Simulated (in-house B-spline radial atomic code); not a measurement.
Settings and results of a run for the moscovium ion Mc³⁺. Computed with a radial B-spline atomic code at the basis-set limit: scalar-relativistic (X2C) LDA PW92, spin-polarised, spherical fractional occupations, Fermi nucleus of rms radius 6.10357 fm.

Command:
```bash
python run_scf.py task.json out
```
Settings (nuclear radius in fm, mass in u):
```
Z                115
configuration    [Rn] 5f14 6d10 7s2
hamiltonian      x2c
method           lda,pw
spin_polarised   True
nucleus          fermi
rms_radius       6.10357
atomic_mass      290.19624
speed_of_light   137.035999084
```

Output (hartree, bohr):
```
 radial grid: 80 intervals, B-splines of order 8, outer radius 60 bohr

 iter        energy (Eh)    residual
    1      -50524.615255    3.72e+00
    2      -50535.332397    3.90e-01
    3      -50537.154653    1.61e-01
    4      -50537.298332    6.25e-02
    5      -50537.308984    1.56e-02
    6      -50537.311403    2.60e-03
    7      -50537.311542    4.25e-04
    8      -50537.311548    8.82e-05
    9      -50537.311548    4.86e-06
   10      -50537.311548    5.06e-08

 total energy                    -50537.31155
 kinetic                           74388.4130
 electron-nucleus                -142042.2712
 Hartree                           17846.8583
 exchange-correlation               -730.3117

 orbital      occ     eigenvalue          <r>       <r^2>       <1/r>       r_max
 1s up      1.000     -7543.1364   0.00824153 0.000104893     254.666     0.00373
 1s down    1.000     -7543.1364   0.00824153 0.000104893     254.666     0.00373
 2s up      1.000     -1555.8342    0.0378275  0.00177648      64.446     0.03221
 2s down    1.000     -1555.8342    0.0378275  0.00177648      64.446     0.03221
 2p up      3.000     -1168.9401    0.0388087  0.00187756     34.2919     0.02936
 2p down    3.000     -1168.9401    0.0388087  0.00187756     34.2919     0.02936
 3s up      1.000      -420.7097     0.101647   0.0120194     21.2469     0.09485
 3s down    1.000      -420.7097     0.101647   0.0120194     21.2469     0.09485
 3p up      3.000      -317.6890     0.111126    0.014483     13.4714       0.103
 3p down    3.000      -317.6890     0.111126    0.014483     13.4714       0.103
 3d up      5.000      -249.8642     0.104631   0.0127948     11.4535      0.0864
 3d down    5.000      -249.8642     0.104631   0.0127948     11.4535      0.0864
 4s up      1.000      -122.6582     0.218423    0.054142     8.66366      0.2108
 4s down    1.000      -122.6582     0.218423    0.054142     8.66366      0.2108
 4p up      3.000       -89.1817     0.245282   0.0685592     6.07363       0.236
 4p down    3.000       -89.1817     0.245282   0.0685592     6.07363       0.236
 4d up      5.000       -63.8761      0.25633   0.0755877     5.21971      0.2414
 4d down    5.000       -63.8761      0.25633   0.0755877     5.21971      0.2414
 5s up      1.000       -33.5480     0.429842    0.207023     3.89711      0.4185
 5s down    1.000       -33.5480     0.429842    0.207023     3.89711      0.4185
 5p up      3.000       -22.2134     0.496239     0.27667     2.88871      0.4787
 5p down    3.000       -22.2134     0.496239     0.27667     2.88871      0.4787
 4f up      7.000       -42.2841     0.242903   0.0679134     4.81242      0.2025
 4f down    7.000       -42.2841     0.242903   0.0679134     4.81242      0.2025
 5d up      5.000       -13.0023     0.563292    0.359334     2.40468      0.5305
 5d down    5.000       -13.0023     0.563292    0.359334     2.40468      0.5305
 6s up      1.000        -7.3987     0.864251    0.831573     1.71243      0.8199
 6s down    1.000        -7.3987     0.864251    0.831573     1.71243      0.8199
 6p up      3.000        -4.2024      1.06614     1.27027     1.25904      0.9859
 6p down    3.000        -4.2024      1.06614     1.27027     1.25904      0.9859
 5f up      7.000        -5.0523      0.65722    0.499838     1.97231      0.5786
 5f down    7.000        -5.0523      0.65722    0.499838     1.97231      0.5786
 6d up      5.000        -1.7487      1.44957     2.38493    0.893021       1.254
 6d down    5.000        -1.7487      1.44957     2.38493    0.893021       1.254
 7s up      1.000        -1.5907      1.96799      4.3052    0.671153       1.788
 7s down    1.000        -1.5907      1.96799      4.3052    0.671153       1.788

 Slater integrals (Eh)
   F0(6d up,6d up)               0.621620
   F2(6d up,6d up)               0.334576
   F4(6d up,6d up)               0.226600
   F0(6d up,6d down)             0.621620
   F2(6d up,6d down)             0.334576
   F4(6d up,6d down)             0.226600
   F0(6d up,7s up)               0.512298
   G2(6d up,7s up)               0.173545
   F0(6d up,7s down)             0.512298
   F0(6d down,6d down)           0.621620
   F2(6d down,6d down)           0.334576
   F4(6d down,6d down)           0.226600
   F0(6d down,7s up)             0.512298
   F0(6d down,7s down)           0.512298
   G2(6d down,7s down)           0.173545
   F0(7s up,7s up)               0.457129
   F0(7s up,7s down)             0.457129
   F0(7s down,7s down)           0.457129
```


One-electron X2C: radii and densities carry no picture-change correction, so inner-shell <1/r> comes out high (for 1s by about 2 % at Z = 33, 5 % at 54, 10 % at 75, 30 % at 118) and <r> low.

Time and hardware: the run behind this took 0.28 s of wall time on one thread (processor not recorded).
